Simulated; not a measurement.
Calculated with an electronic-structure code (gas phase, PBE0-D4/def2-TZVP geometries, no zero-point term in ΔE). CCSD(T)/CBS adds triple-zeta CCSD(T) − MP2 to the extrapolated MP2 energy (def2 sets, frozen cores). This one scheme is used for every species. DFT in def2-TZVPP. One conformer a species, not always the lowest.

`CN[Si](F)(F)Cl` + `COB(O)S` → `CN[Si](F)(F)OC` + `OB(S)Cl`  (redistribution)

```json
{"species": "`CN[Si](F)(F)Cl`", "B2PLYP energy (Eh)": "-1044.59667"}
{"species": "`COB(O)S`", "B2PLYP energy (Eh)": "-614.55119"}
{"species": "`CN[Si](F)(F)OC`", "B2PLYP energy (Eh)": "-699.59914"}
{"species": "`OB(S)Cl`", "B2PLYP energy (Eh)": "-959.53987"}
```

Task: Work out ΔE.

Result: ΔE = (-699.59914) + (-959.53987) − (-1044.59667) − (-614.55119) = 0.00885 Eh = +23.2 kJ/mol. CCSD(T)/CBS gives +25.1 kJ/mol.

Largest T1 diagnostic among the species: 0.012.

Wall-clock times of runs on species here: PBE0-D4/def2-TZVP vibrational analysis (2 runs), 72 s to 2.6 min each. They ran on 2 to 4 threads of Arm Neoverse V2 (where recorded). Some shared hosts; development build.
